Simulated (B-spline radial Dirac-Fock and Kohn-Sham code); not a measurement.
Form factor and incoherent scattering function of At⁴⁺

System: the At⁴⁺ ion in the configuration [Xe] 4f14 5d10 6s2 6p1.

Level of theory: relativistic Hartree-Fock (Dirac-Fock) wave functions, averaged over the configuration; a radial atomic solver. f₀ is the Fourier transform of the spherical electron density, S the Waller-Hartree incoherent function, and s = sin θ/λ.

```csv
s (Å⁻¹),f₀,S
0,81.000,0.000
0.05,80.270,0.790
0.1,78.215,2.823
0.15,75.185,5.396
0.2,71.592,7.974
0.25,67.792,10.378
0.3,64.022,12.641
0.35,60.417,14.831
0.4,57.037,16.974
0.45,53.903,19.064
0.5,51.015,21.089
0.6,45.933,24.939
0.7,41.647,28.511
0.8,37.980,31.741
0.9,34.766,34.577
1,31.889,37.048
1.1,29.283,39.236
1.2,26.920,41.225
1.4,22.905,44.816
1.6,19.820,48.045
1.8,17.557,50.995
2,15.919,53.696
2.5,13.227,59.312
3,11.089,63.340
3.5,9.118,66.227
4,7.499,68.425
5,5.544,71.637
6,4.635,73.865
```

f₀ starts at the number of electrons, 81, and has fallen to half at s ≈ 0.73 Å⁻¹. The sum of ⟨r²⟩ over the electrons is 40.31 bohr².

Values without a named source are computed, but for edge energies of neutral atoms, which are taken from tables.
